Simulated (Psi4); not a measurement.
C4H3S (SMILES [c-]1ccsc1), charge -1, singlet, geometry from GFN2-xTB (a gas-phase anion, which may not be bound at this level); MP2/STO-3G (Psi4).

A correct input:

Input for Psi4:
```
memory 2 GB

molecule {
-1 1
S    -0.00537468   -0.04815724    1.21841919
C     0.01986202    1.30772605   -0.16320033
C    -0.01696070   -1.17565525   -0.08708173
C     0.01720962    0.81295480   -1.37105401
C    -0.00405720   -0.62093181   -1.32562868
H     0.03299419    2.30566269    0.24093354
H    -0.03341327   -2.22952851    0.16092592
H    -0.00990838   -1.25018105   -2.21477794
}

set {
  basis sto-3g
}

energy('mp2')
print_variables()
```

It converges to -544.52144 Eh.

Edit:
```diff
   basis sto-3g
+  basis_set df
 }
```

**Question.** Predict the outcome of the edited job.

**Answer.** An option was typed that Psi4 doesn't have. The program stops before any SCF cycle: `Fatal Error: BASIS_SET is not a valid option.`.

Edit:
```diff
 -1 1
+S    -0.00537468   -0.04815724    1.21841919
```

**Question.** What happens when this is run?

**Answer.** The line of atom 1 was pasted twice. The program stops before any SCF cycle: `qcelemental.exceptions.ValidationError: Following atoms are too close: [(0, np.int64(1), np.float64(0.0))]`.

Edit:
```diff
   basis sto-3g
+  maxiter 3
 }
```

**Question.** What does the program do after this edit?

**Answer.** maxiter is too small. The run doesn't converge: `Could not converge SCF iterations in 3 iterations.`.

Edit:
```diff
   basis sto-3g
+  docc [23, 1]
 }
```

**Question.** What happens when this is run?

**Answer.** docc doesn't fit the electrons and irreps. The program stops before any SCF cycle: `Fatal Error: Input DOCC array has the wrong dimensions`.
